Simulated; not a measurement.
Li III, configuration 2p1 (not the ground configuration).

Calculated with a radial shooting solver on a logarithmic mesh with Libxc functionals: scalar-relativistic Kohn-Sham, XLYP, spin-polarised, spherical densities, point nucleus; open shells are filled with parallel spins first.

Energy parts (hartree):
total: -1.12195
kinetic: 1.12206
electron-nucleus: -2.24697
Hartree: 0.27235
exchange-correlation: -0.26938

Orbitals (lengths in bohr, moments of r in powers of bohr; <r^-3> diverges for s and p1/2; r(90%) holds 90 % of the orbital's charge):
\begin{tabular}{lrrrrr}
orbital & occ. & eigenvalue (hartree) & <r^4> & <r^-3> & r(90%) \\ \hline
1s up & 0 & -4.07929 & 0.3253 & - & 0.925 \\
2p up & 1 & -0.92301 & 21.26 & 1.103 & 2.67 \\
\end{tabular}

The highest occupied level is 2p up at -25.116 eV. The configuration is held as typed, so some empty levels lie below it. Summed over all electrons, <r^2> = 3.351 bohr^2, which gives a Langevin (diamagnetic) susceptibility term of -2.65 x 10^-6 cm^3/mol.

Run time: the run behind this took 0.05 s of wall time on one thread (processor not recorded).
